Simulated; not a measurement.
These are the program with frozen-core CCSD(T)/cc-pVTZ // r2SCAN-D4/def2-TZVP values and carry that method's errors.

Input:
```yaml
crystal:
  periodic: [false, false, false]
  atoms:
    - { symbol: N, position_ang: [1.066828, 0.592562, -0.201918] }
    - { symbol: C, position_ang: [0.080737, -0.392479, 0.209709] }
    - { symbol: N, position_ang: [-1.231035, 0.205684, 0.02649] }
    - { symbol: H, position_ang: [1.008308, 1.401779, 0.408411] }
    - { symbol: H, position_ang: [2.004132, 0.212505, -0.131885] }
    - { symbol: H, position_ang: [0.149362, -0.693627, 1.268513] }
    - { symbol: H, position_ang: [0.260007, -1.296386, -0.396327] }
    - { symbol: H, position_ang: [-1.960042, -0.426833, 0.33691] }
    - { symbol: H, position_ang: [-1.378296, 0.396797, -0.959689] }
basis:
  gaussian: { orbitals: cc-pVTZ }
correlation:
  method: ccsd_t
```

Output:

```
Functional definition: HF
988 factors; integrals over basis functions are off by at most 9.4e-4 eV
mean field evaluation 1: about -4086.9326 eV, gradient 3.7e1 eV
mean field evaluation 2: about -4086.9355 eV, gradient 3.7e1 eV
mean field evaluation 4: about -4089.9478 eV, gradient 3.1e0 eV
mean field evaluation 8: about -4089.9809 eV, gradient 1.1e-1 eV
mean field evaluation 16: about -4089.9783 eV, gradient 3.8e-1 eV
mean field -4089.98102439 eV, -150.3040303575 hartree, gradient 5.9e-6 eV, S^2 0.000000; 0 other end points of the search recorded, 0 dependent functions left out
3 core orbitals not correlated
reference -4089.98102439 eV, -150.3040303575 hartree; 10, 10 occupied and 161, 161 virtual orbitals, 988 factors
second order -16.68620904 eV of doubles, -0.00000000 eV of singles
cycle   1  -17.00105357 eV  change   -3.1e-1 eV  update   7.0e-2
cycle   2  -17.37084435 eV  change   -3.7e-1 eV  update   2.0e-2
cycle   3  -17.42742940 eV  change   -5.7e-2 eV  update   8.0e-3
cycle   4  -17.42443351 eV  change    3.0e-3 eV  update   1.8e-3
cycle   5  -17.42529749 eV  change   -8.6e-4 eV  update   8.9e-4
cycle   6  -17.42548223 eV  change   -1.8e-4 eV  update   2.9e-4
cycle   7  -17.42534507 eV  change    1.4e-4 eV  update   1.1e-4
cycle   8  -17.42532209 eV  change    2.3e-5 eV  update   3.9e-5
cycle   9  -17.42531885 eV  change    3.2e-6 eV  update   1.2e-5
perturbative correction -0.64570837 eV, -0.0237293451 hartree
Total energy: -4108.05205161 eV, -150.9681283589 hartree
```

Cost: very roughly 25 core-seconds.
